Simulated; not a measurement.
Reaction (ligand exchange at the Si–C bond): `CN1BC1[SiH3]` + `[SH][SnH3]` → `[SiH3][S][SnH3]` + `CN1BC1`

Calculated with an electronic-structure code (gas phase, PBE0-D4/def2-TZVP geometries, no zero-point term in ΔE). CBS: MP2 limit from def2 TZ/QZ plus the TZ coupled-cluster correction, frozen cores. Functionals use def2-TZVPP. HSE06 is defined as in plane-wave codes. Elements past krypton have def2 core potentials. For Sn outer-core shells are correlated without core-valence functions, which leaves a few kJ/mol of doubt a bond.

`CN1BC1[SiH3]`:

```xyz
13

C     1.651   -0.986    0.218
N     0.807   -0.117   -0.525
B     0.226    0.452   -1.585
C    -0.190    0.908   -0.135
Si   -1.790    0.380    0.661
H     1.062   -1.632    0.878
H     2.225   -1.613   -0.466
H     2.346   -0.414    0.841
H     0.169    0.491   -2.766
H     0.242    1.840    0.247
H    -1.636    0.001    2.097
H    -2.776    1.493    0.596
H    -2.335   -0.803   -0.062
```

`[SH][SnH3]`:

Cartesian coordinates in Å:
```
S -0.343 1.680 0.727
Sn 0.347 -0.390 -0.286
H -1.545 1.206 1.095
H -0.734 -0.796 -1.542
H 0.368 -1.622 0.893
H 1.908 -0.078 -0.886
```

`[SiH3][S][SnH3]`:

Z-matrix (Å, degrees):
```
Si
S 1 2.129
H 1 1.483 2 106.8
H 1 1.487 2 111.4 3 119.7
H 1 1.487 2 111.4 3 -119.7
Sn 2 2.408 1 98.6 3 -179.8
H 6 1.701 2 105.1 1 180.0
H 6 1.705 2 108.7 1 60.1
H 6 1.705 2 108.7 1 -60.1
```

`CN1BC1`:

```xyz
10

C    -0.295    1.227   -0.592
N    -0.201    0.009    0.133
B    -0.543   -0.955    0.999
C     0.773   -1.085    0.165
H     0.568    1.870   -0.387
H    -0.324    1.038   -1.670
H    -1.204    1.760   -0.306
H    -1.352   -1.302    1.790
H     1.750   -0.851    0.593
H     0.829   -1.711   -0.727
```

| level | ΔE (kJ/mol) |
| --- | --- |
| HSE06-D4 | -68.5 |
| SCS-MP2/def2-TZVPP | -67.4 |

Question: What does CCSD(T)/CBS give? (Estimate.)

Answer: The calculation gave: -68.5 kJ/mol. The listed levels differ from it by 0.0, 1.1 kJ/mol.

Largest T1 diagnostic among the species: 0.013.

Leaving LDA and LC-ωPBE aside and taking each functional with its dispersion term where it has one, the values, not all of them listed here, spread over 8.3 kJ/mol, from PBE-QIDH to BLYP-D4. LDA lies +3.1 kJ/mol from PBE without D4. At CCSD(T), def2-SVP lies +8.3 kJ/mol from the extrapolated value and def2-TZVPP +3.7 kJ/mol.

CCSD(T)/CBS has its own doubt, a few kJ/mol and more with outer-core shells, so smaller differences from it don't rank the levels.

Wall times of runs on species here (6 to 13 atoms): HSE06-D4/def2-TZVPP single point, 1.1 s on 2 threads; BLYP-D4/def2-TZVPP single point (4 runs), 0.8 to 3.5 s each on 2 to 4 threads; LC-wPBE/def2-TZVPP single point (3 runs), 2.2 to 3.9 s each on 2 to 4 threads; CCSD(T)/def2-SVP single point (4 runs), 0.8 to 4.5 s each on 2 to 4 threads; CCSD(T)/def2-TZVPP single point (4 runs), 7 s to 2.4 min each on 2 to 4 threads; PBE0-D4/def2-TZVP vibrational analysis (4 runs), 25 s to 2.8 min each on 2 to 4 threads. They ran on Arm Neoverse V1 or Arm Neoverse V2 (where recorded). Some hosts were shared with other jobs. The program was a development build.
